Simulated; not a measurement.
Values are calculated unless marked as measured or tabulated.
Pa XXXI, 61 electrons, occupied as [Kr] 4d10 4f14 5s1.

Code: a radial shooting solver on a logarithmic mesh with Libxc functionals. Model: scalar-relativistic Kohn-Sham, LDA (Slater exchange, VWN5 correlation), spin-polarised, spherical densities, finite nucleus; open shells are filled with parallel spins first (spin-orbit coupling, left out, can overturn this in heavy ions); Fermi nuclear charge, rms radius 5.6995 fm.

Energy parts (eV):
part                       energy
total                  -728528.63
kinetic                 853170.70
electron-nucleus      -1787555.36
Hartree                 217175.48
exchange-correlation    -11319.44

Orbitals (lengths in bohr, moments of r in powers of bohr):
orbital  occ.  eigenvalue (eV)      <r>
1s up       1        -113683.1  0.01389
1s down     1        -113682.6  0.01389
2s up       1        -21870.11  0.05829
2s down     1        -21869.82  0.05829
2p up       3        -18401.49  0.05411
2p down     3        -18401.23  0.05411
3s up       1        -6121.494   0.1502
3s down     1        -6121.219   0.1502
3p up       3        -5154.391   0.1540
3p down     3        -5154.116   0.1540
3d up       5        -4299.818   0.1399
3d down     5        -4299.551   0.1399
4s up       1        -2145.710   0.3234
4s down     1        -2145.220   0.3234
4p up       3        -1825.654   0.3463
4p down     3        -1825.060   0.3462
4d up       5        -1499.122   0.3566
4d down     5        -1498.414   0.3564
4f up       7        -1152.986   0.3470
4f down     7        -1152.244   0.3465
5s up       1        -1028.098   0.6217
5s down     0        -1024.765   0.6211

The highest occupied level is 5s up at -1028.1 eV. For comparison, the ionisation energy in NIST's Atomic Spectra Database is 1060 eV (theoretical). In exact Kohn-Sham theory the highest level is minus the ionisation energy, but local and semilocal functionals leave it too shallow, through self-interaction and a potential that decays too fast; potentials with the right tail come closer.

The run behind this took 0.21 s on one thread (processor not recorded).
